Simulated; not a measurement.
Program: an electronic-structure code.

Input:

```yaml
crystal:
  periodic: [false, false, false]
  atoms:
    - { symbol: C, position_ang: [-0.237208, 1.001597, -0.367663] }
    - { symbol: C, position_ang: [0.61337, -0.101777, 0.12226] }
    - { symbol: B, position_ang: [1.595445, -0.961589, 0.55215] }
    - { symbol: B, position_ang: [0.224608, -1.62254, 0.572177] }
    - { symbol: H, position_ang: [-0.792546, 0.712878, -1.275122] }
    - { symbol: H, position_ang: [-0.974527, 1.310004, 0.391715] }
    - { symbol: H, position_ang: [0.37748, 1.882156, -0.615574] }
    - { symbol: H, position_ang: [-0.806621, -2.220739, 0.620066] }
basis:
  gaussian: { orbitals: def2-SVP }
hamiltonian:
  xc: b3lyp
  dispersion: d4
neb:
  order_check: false
  images: 5
  f_tol: 0.2
  max_iterations: 8
  final_atoms:
    - { symbol: H, position_ang: [1.86736911, -1.42791926, 0.64278556] }
    - { symbol: H, position_ang: [0.7193756, 1.29840037, -0.4170669] }
    - { symbol: H, position_ang: [-0.87172213, 1.66389295, 0.2995901] }
    - { symbol: H, position_ang: [-0.76746376, 1.07474761, -1.37531243] }
    - { symbol: B, position_ang: [-0.83284777, -1.67448044, 0.52867234] }
    - { symbol: B, position_ang: [0.67761109, -1.48790702, 0.57541442] }
    - { symbol: C, position_ang: [-0.46040252, -0.41768869, 0.11331472] }
    - { symbol: C, position_ang: [-0.33191863, 0.97094448, -0.3673888] }
  initial_path: idpp
```

Run as:

```bash
$ dft run input.yaml --threads 1 --pin off --max-ram 2048MiB --backend cpu --events-out ev --progress --plain --runs-dir out
```

Problem. Does this input run?

Solution. The program refused the input.

```
Error: 8 input errors — fix all and re-run
  1. invalid value for `neb.final_atoms`: atom 0 is H but atom 0 of crystal.atoms is C — the final endpoint must list the same atoms in the same order
  2. invalid value for `neb.final_atoms`: atom 1 is H but atom 1 of crystal.atoms is C — the final endpoint must list the same atoms in the same order
  3. invalid value for `neb.final_atoms`: atom 2 is H but atom 2 of crystal.atoms is B — the final endpoint must list the same atoms in the same order
  4. invalid value for `neb.final_atoms`: atom 3 is H but atom 3 of crystal.atoms is B — the final endpoint must list the same atoms in the same order
  5. invalid value for `neb.final_atoms`: atom 4 is B but atom 4 of crystal.atoms is H — the final endpoint must list the same atoms in the same order
  6. invalid value for `neb.final_atoms`: atom 5 is B but atom 5 of crystal.atoms is H — the final endpoint must list the same atoms in the same order
  7. invalid value for `neb.final_atoms`: atom 6 is C but atom 6 of crystal.atoms is H — the final endpoint must list the same atoms in the same order
  8. invalid value for `neb.final_atoms`: atom 7 is C but atom 7 of crystal.atoms is H — the final endpoint must list the same atoms in the same order
```

Time and hardware: the B3LYP-D4/def2-SVP path search behind this (8 atoms in its input) lasted 0.06 s of wall time on one thread of AMD EPYC (Zen 3). The host was shared, and the program was a development build.
